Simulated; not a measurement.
Reactions of ClGeH$_{6}$NSi (`N[SiH](Cl)[GeH3]`).

Isolated molecules relaxed with PBE0-D4/def2-TZVP; ΔE leaves out vibrations. CCSD(T)/CBS adds triple-zeta CCSD(T) − MP2 to the extrapolated MP2 energy (def2 sets, frozen cores). This one scheme is used for every species. Functionals use def2-TZVPP. def2 core potentials past Kr. For Ge, In outer-core shells are correlated without core-valence functions, which leaves a few kJ/mol of doubt a bond. Scalar relativity is left out up to krypton. Each species was taken in one conformer, which may not be the lowest. Close contacts that the SMILES don't draw, and that count in the energies: Cl···B 2.18 Å in `B[SiH](N)Cl`.

```json
{"reaction": "`N[SiH](Cl)[GeH3]` + `C=[CH][InH][F]` → `C=C[SiH](N)Cl` + `[F][InH][GeH3]`", "r2SCAN-D4 (kJ/mol)": "-64", "CCSD/CBS(def2) (kJ/mol)": "-64", "MP2/CBS(def2) (kJ/mol)": "-63", "PBE-D4 (kJ/mol)": "-60"}
{"reaction": "`N[SiH](Cl)[GeH3]` + `BC#CF` → `FC#[C][GeH3]` + `B[SiH](N)Cl`", "r2SCAN-D4 (kJ/mol)": "80", "CCSD/CBS(def2) (kJ/mol)": "85", "MP2/CBS(def2) (kJ/mol)": "78", "PBE-D4 (kJ/mol)": "74"}
{"reaction": "`N[SiH](Cl)[GeH3]` + `B[SiH2]F` → `B[SiH](N)Cl` + `F[SiH2][GeH3]`", "r2SCAN-D4 (kJ/mol)": "-5", "CCSD/CBS(def2) (kJ/mol)": "16", "MP2/CBS(def2) (kJ/mol)": "5", "PBE-D4 (kJ/mol)": "-14"}
{"reaction": "`N[SiH](Cl)[GeH3]` + NH₃ → `N[SiH](N)Cl` + GeH₄", "r2SCAN-D4 (kJ/mol)": "-57", "CCSD/CBS(def2) (kJ/mol)": "-59", "MP2/CBS(def2) (kJ/mol)": "-60", "PBE-D4 (kJ/mol)": "-42"}
{"reaction": "`N[SiH](Cl)[GeH3]` + `B[SiH2][SiH2][SiH3]` → `[SiH3][SiH2][SiH2][GeH3]` + `B[SiH](N)Cl`", "r2SCAN-D4 (kJ/mol)": "-6", "CCSD/CBS(def2) (kJ/mol)": "10", "MP2/CBS(def2) (kJ/mol)": "-1", "PBE-D4 (kJ/mol)": "-15"}
{"reaction": "`N[SiH](Cl)[GeH3]` + `F[SiH2][O][GeH3]` → `N[SiH2][GeH3]` + `F[SiH2][O][GeH2][Cl]`", "r2SCAN-D4 (kJ/mol)": "32", "CCSD/CBS(def2) (kJ/mol)": "32", "MP2/CBS(def2) (kJ/mol)": "35", "PBE-D4 (kJ/mol)": "32"}
{"reaction": "`N[SiH](Cl)[GeH3]` + `N[SiH2]C[SiH2]N` → `N[SiH2][GeH3]` + `N[SiH2]C[SiH](N)Cl`", "r2SCAN-D4 (kJ/mol)": "-12", "CCSD/CBS(def2) (kJ/mol)": "-11", "MP2/CBS(def2) (kJ/mol)": "-12", "PBE-D4 (kJ/mol)": "-12"}
{"reaction": "`N[SiH](Cl)[GeH3]` + `[SiH3]O[SiH3]` → `Cl[SiH2][GeH3]` + `N[SiH2]O[SiH3]`", "r2SCAN-D4 (kJ/mol)": "-6", "CCSD/CBS(def2) (kJ/mol)": "-7", "MP2/CBS(def2) (kJ/mol)": "-5", "PBE-D4 (kJ/mol)": "-5"}
{"reaction": "`N[SiH](Cl)[GeH3]` + `[CH3][Ge]([OH])([F])[F]` → `F[SiH](Cl)[GeH3]` + `[CH3][Ge]([NH2])([OH])[F]`", "r2SCAN-D4 (kJ/mol)": "-10", "CCSD/CBS(def2) (kJ/mol)": "-17", "MP2/CBS(def2) (kJ/mol)": "-15", "PBE-D4 (kJ/mol)": "-8"}
{"reaction": "`N[SiH](Cl)[GeH3]` + `S=CS` → `N[SiH](S)Cl` + `S=[CH][GeH3]`", "r2SCAN-D4 (kJ/mol)": "-26", "CCSD/CBS(def2) (kJ/mol)": "-50", "MP2/CBS(def2) (kJ/mol)": "-47", "PBE-D4 (kJ/mol)": "-17"}
```

Give the CCSD(T)/CBS values in the same order. (Best estimate.)

Computed: -62, 80, 8, -57, 4, 33, -12, -6, -16, -46 kJ/mol.

Largest T1 diagnostic: 0.018, for `S=CS`.

Wall times of runs on species here (4 to 15 atoms): PBE-D4/def2-TZVPP single point (28 runs), 0.8 to 7.5 s each on 2 to 8 threads, plus one NVIDIA H100 GPU for 2 of the runs; PBE0-D4/def2-TZVPP single point (28 runs), 0.46 to 7 s each on 2 to 8 threads, plus one NVIDIA H100 GPU for 2 of the runs; r2SCAN-D4/def2-TZVPP single point (28 runs), 1.4 to 7.5 s each on 2 to 8 threads, plus one NVIDIA H100 GPU for 2 of the runs; PBE0-D4/def2-TZVP relaxation (28 runs), 2.4 s to 1.7 min each on 2 to 8 threads, plus one NVIDIA H100 GPU for 2 of the runs; CCSD(T)/def2-TZVPP single point (28 runs), 1.6 s to 4.4 min each on 2 to 8 threads, plus one NVIDIA H100 GPU for 4 of the runs; PBE0-D4/def2-TZVP vibrational analysis (24 runs), 7.5 s to 4.8 min each on 2 to 8 threads. They ran on various AMD EPYC, Arm Neoverse and Intel Xeon processors (where recorded). Some hosts and some GPUs were shared with other jobs. The program was a development build.
